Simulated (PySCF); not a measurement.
Atom-mapped SMILES (the numbers label the heavy atoms): `[CH3:1][SiH2:2][S:3][CH3:4]`. Hydrogens are named by the atom that carries them.

A single conformation, one averaged value for each set of equivalent atoms, no relativistic terms, gas phase. GIAO PBE/pcSseg-2 shieldings; PBE0-D3(BJ)/def2-SVP structure; PySCF 2.14.0 with density-fitted response routines.

Referencing at the same level of theory: ¹³C (σ = 179.39 ppm) and ¹H (σ = 31.18 ppm) and ²⁹Si (σ = 323.43 ppm) against TMS; ³³S (σ = 497.38 ppm) against CS2.

| atoms | nucleus | count | δ (ppm) |
| --- | --- | --- | --- |
| S3 | ³³S | 1 | -169 |
| H(C1) | ¹H | 3 | 0.42 |
| C1 | ¹³C | 1 | -6.6 |
| H(Si2) | ¹H | 2 | ? |
| C4 | ¹³C | 1 | 15.8 |
| Si2 | ²⁹Si | 1 | ? |
| H(C4) | ¹H | 3 | 2.11 |

Question: Estimate the values marked ?.

Answer: 
- H(Si2): 4.98 ppm, hydrogen on a silicon bonded to C, S
- Si2: -17.9 ppm, silicon bonded to C, S, 2 H

Shifts are as computed, not scaled to solution data. Of 1211 compounds with measured shifts, 218 miss one by over three times the rms of a fit or turn the order of signals round; such compounds aren't used in these exercises.

Time and hardware: the PBE/pcSseg-2 NMR shielding run behind this (12 atoms in its input) needed 49 s (wall time) on one thread (processor not recorded).
